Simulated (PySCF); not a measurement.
Intended: C3H3 (SMILES [CH]=C=C), doublet, geometry from GFN2-xTB, B3LYP/6-31G*, IEF-PCM(water) in PySCF.

Input for PySCF:
```python
from pyscf import gto, scf, dft, solvent

mol = gto.Mole()
mol.atom = '''
    C     0.00140388   -0.01899720    0.10918779
    C     0.01684836   -0.22799011    1.31038999
    C    -0.01571971    0.21271738   -1.22260886
    H     0.03012627   -0.40766541    2.34308704
    H     0.89984787    0.24626573   -1.78481618
    H    -0.94516933    0.36701923   -1.74008438
'''
mol.basis = '6-31g*'
mol.spin = 1
mol.verbose = 4
mol.build()

mf = dft.UKS(mol)
mf.xc = 'b3lyp'
mf.PCM()
mf.kernel()
```

It wrote (shortened):

```
PySCF version 2.14.0

[INPUT] verbose = 4
[INPUT] num. atoms = 6
[INPUT] num. electrons = 21
[INPUT] charge = 0
[INPUT] spin (= nelec alpha-beta = 2S) = 1
[INPUT] symmetry False subgroup None
[INPUT] Mole.unit = angstrom
[INPUT] Symbol           X                Y                Z      unit          X                Y                Z       unit  Magmom
[INPUT]  1 C      0.001403880000  -0.018997200000   0.109187790000 AA    0.002652948712  -0.035899505134   0.206335019247 Bohr   0.0
[INPUT]  2 C      0.016848360000  -0.227990110000   1.310389990000 AA    0.031838786048  -0.430838867009   2.476278197472 Bohr   0.0
[INPUT]  3 C     -0.015719710000   0.212717380000  -1.222608860000 AA   -0.029705946658   0.401977590135  -2.310395902867 Bohr   0.0
[INPUT]  4 H      0.030126270000  -0.407665410000   2.343087040000 AA    0.056930399455  -0.770375975359   4.427792791618 Bohr   0.0
[INPUT]  5 H      0.899847870000   0.246265730000  -1.784816180000 AA    1.700466028073   0.465374783566  -3.372813762892 Bohr   0.0
[INPUT]  6 H     -0.945169330000   0.367019230000  -1.740084380000 AA   -1.786111175039   0.693565827149  -3.288282911834 Bohr   0.0

nuclear repulsion = 53.8286017981209
number of shells = 24
number of NR pGTOs = 93
number of NR cGTOs = 48
basis = 6-31g*
ecp = {}

******** <class 'pyscf.dft.uks.UKS'> ********
method = UKS
initial guess = minao
damping factor = 0
level_shift factor = 0
DIIS = <class 'pyscf.scf.diis.CDIIS'>
diis_start_cycle = 1
diis_space = 8
diis_damp = 0
SCF conv_tol = 1e-09
SCF conv_tol_grad = None
SCF max_cycles = 50
direct_scf = True
direct_scf_tol = 1e-13
number electrons alpha = 11  beta = 10
XC library pyscf.dft.libxc version 7.1.2
    S. Lehtola, C. Steigemann, M. J. T. Oliveira, and M. A. L. Marques,  SoftwareX 7, 1–5 (2018)
XC functionals = b3lyp
    P. J. Stephens, F. J. Devlin, C. F. Chabalowski, and M. J. Frisch,  J. Phys. Chem. 98, 11623 (1994)
radial grids:
    Treutler-Ahlrichs [JCP 102, 346 (1995); DOI:10.1063/1.469408] (M4) radial grids

becke partition: Becke, JCP 88, 2547 (1988); DOI:10.1063/1.454033
pruning grids: <function nwchem_prune>
grids dens level: 3
symmetrized grids: False
atomic radii adjust function: <function treutler_atomic_radii_adjust>
small_rho_cutoff = 0
Set gradient conv threshold to 3.16228e-05
tot grids = 71784
init E= -116.281676721617

cycle= 1 E= -115.969098940499  delta_E= 0.313  |g|= 0.211  |ddm|= 2.04
cycle= 2 E= -115.975506585474  delta_E= -0.00641  |g|= 0.192  |ddm|= 0.49
cycle= 3 E= -115.996727877816  delta_E= -0.0212  |g|= 0.0394  |ddm|= 0.274
cycle= 4 E= -115.997406698475  delta_E= -0.000679  |g|= 0.02  |ddm|= 0.0492
cycle= 5 E= -115.997594719476  delta_E= -0.000188  |g|= 0.0136  |ddm|= 0.0313
cycle= 6 E= -115.997719677773  delta_E= -0.000125  |g|= 0.00328  |ddm|= 0.0151
cycle= 7 E= -115.997739690818  delta_E= -2e-05  |g|= 0.000984  |ddm|= 0.00908
cycle= 8 E= -115.997742629309  delta_E= -2.94e-06  |g|= 0.000383  |ddm|= 0.00382
cycle= 9 E= -115.997743249586  delta_E= -6.2e-07  |g|= 6.42e-05  |ddm|= 0.00225
cycle= 10 E= -115.997743259465  delta_E= -9.88e-09  |g|= 1.61e-05  |ddm|= 0.000267
cycle= 11 E= -115.997743259768  delta_E= -3.03e-10  |g|= 3.19e-06  |ddm|= 4.46e-05
Extra cycle  E= -115.997743259779  delta_E= -1.02e-11  |g|= 2.16e-06  |ddm|= 7.49e-06
converged SCF energy = -115.997743259779  <S^2> = 0.77151056  2S+1 = 2.0213961
```

Question: Find the mistake and give the fix.

Answer: mf.PCM() returns a new object, which wasn't kept. The run ends without an error, but with the wrong result: -115.99774 Eh against -116.00162 Eh for the correct input (2.43 kcal/mol). Mend: mf = mf.PCM().
```diff
 mf.xc = 'b3lyp'
-mf.PCM()
+mf = mf.PCM()
+mf.with_solvent.method = 'IEF-PCM'
+mf.with_solvent.eps = 78.3553
 mf.kernel()
```
